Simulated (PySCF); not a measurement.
H$_{9}$Si$_{4}$, charge +1, singlet, at a GFN2-xTB geometry (a state made from the parent by changing its charge), atoms displaced at random by about 0.03 Å a coordinate. Base run: PySCF with B3LYP/STO-3G, gradient.

Here is a job for PySCF.
```python
from pyscf import gto, scf, dft

mol = gto.M(
    atom='''
Si    2.94022043    1.18059619    0.09387693
Si    0.67550227    0.69305614   -0.27763048
Si   -0.61405176   -1.09763277    0.52825806
Si   -2.82049435   -0.90866013   -0.37832476
H     4.13395517    0.86661134   -0.67139274
H     3.52222423    2.04911483    1.13253508
H     0.12340489    2.06848031    0.08250712
H     0.71683134    0.77262931   -1.73260885
H     0.13049234   -2.23748362    0.20385805
H    -0.50573488   -0.99353544    1.97691692
H    -3.74591133   -0.83967757    0.74805250
H    -2.82903404    0.36466561   -1.15013818
H    -3.11556430   -2.03225150   -1.22451783
''',
    basis='sto-3g',
    charge=1,
    verbose=4,
)

mf = dft.RKS(mol)
mf.xc = 'b3lyp'
mf.kernel()
g = mf.nuc_grad_method()
grad = g.kernel()
```

The coordinate followed is y of atom 6.

The base run was repeated with changes; each row names its change, and settings that it needs were set with it.

| change | dE/dx (Eh/bohr) | net force (Eh/bohr) |
|---|---|---|
| base | 0.002862 | 0.000005 |
| finite difference step (bohr) = 0.2; conv_tol = 1e-11 | 0.002795 | - |
| conv_tol = 1e-4 | 0.002855 | 0.000005 |
| grids.level = 1; grid_response = on | 0.002841 | 0.000000 |
| grids.level = 5; grid_response = on | 0.002862 | 0.000000 |
| finite difference step (bohr) = 0.05; conv_tol = 1e-11 | 0.002858 | - |
| finite difference step (bohr) = 1e-3; conv_tol = 1e-11 | 0.002862 | - |
| conv_tol = 1e-11 | 0.002862 | 0.000005 |
| grids.level = 0; grid_response = off | 0.002536 | 0.000167 |
| grid_response = on | 0.002862 | 0.000000 |
| grids.level = 1; grid_response = off | 0.002860 | 0.000085 |
| finite difference step (bohr) = 0.01; conv_tol = 1e-11 | 0.002862 | - |

The net force is zero for an exact gradient.
